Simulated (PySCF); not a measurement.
Species: C2H8NSi (doublet state).
Geometry (GFN2-xTB, Å), atoms numbered from 1 in this order:
```
atom  x, y, z in Å
C1     1.7877    0.2715    0.3399
C2     0.8374   -0.7806   -0.0539
N3    -0.3981   -0.1741   -0.5579
Si4   -1.6982    0.3167    0.4590
H5     2.5386    0.6154   -0.3464
H6     1.5340    0.9094    1.1659
H7     1.2539   -1.4223   -0.8368
H8     0.5522   -1.4035    0.7985
H9    -0.2110    0.3899   -1.3749
H10   -2.7506    0.7009   -0.4786
H11   -1.4184    1.4401    1.3674
H12   -2.0264   -0.8640    1.2566
```

The hyperfine couplings belong to this conformer and change with its torsions.

As a line formula: `[CH2]CN[SiH3]` [radical].

Level of theory: UKS B3LYP, pcH-1 on C H N Si, non-relativistic, mean-field spin-orbit, GIAO in PySCF 2.14.0. The structure is a single GFN2-xTB conformer in the gas phase; no vibrational or solvent corrections. A GFN2-xTB geometry isn't a minimum of the functional, and hyperfine couplings can be far from their values at a DFT geometry. The SCF solution wasn't tested for stability.

The Mulliken spin populations are largest on C1 (+1.05), N3 (+0.08) and C2 (-0.07). No atom but C1 exceeds +0.15. The positive populations add up to 1.15 and the negative ones to -0.15, together 2S = 1. The angles at C1 add up to 357.0°, so it is nearly planar; its axial dipolar tensor and the negative couplings of its protons fit spin in a p orbital normal to that plane.

**Question.** Find Q in a(H) = Q·ρ(C) for the protons on the planar carbons that carry spin.

**Answer.** 
```json
{"H": "H5", "C": "C1", "ρ(C)": "+1.046", "a(H) (G)": "-21.09", "a/ρ (G)": "-20.2"}
{"H": "H6", "C": "C1", "ρ(C)": "+1.046", "a(H) (G)": "-20.49", "a/ρ (G)": "-19.6"}
```

These protons share one ρ (within 0.01), so their mean ratio, Q = -19.9 G, is no test of linearity.

**Question.** List the C–H protons on four-coordinate carbons next to a three-coordinate spin centre, with their couplings and θ (C–H bond against the normal to the plane of the centre's neighbours, projected along the bond that joins the two).

**Answer.** 
```json
{"β H": "H7", "on": "C2", "centre": "C1", "θ (°)": "74", "cos²θ": "0.07", "a (G)": "+0.77"}
{"β H": "H8", "on": "C2", "centre": "C1", "θ (°)": "47", "cos²θ": "0.46", "a (G)": "+16.54"}
```

Couplings in gauss use g_iso = 2.0025.

Cost: the PySCF run behind this (12 atoms in its input) took 25 s of wall time on one thread of Arm Neoverse V2, with a peak memory of 0.66 GiB. The host was shared with other jobs, which can slow a run.
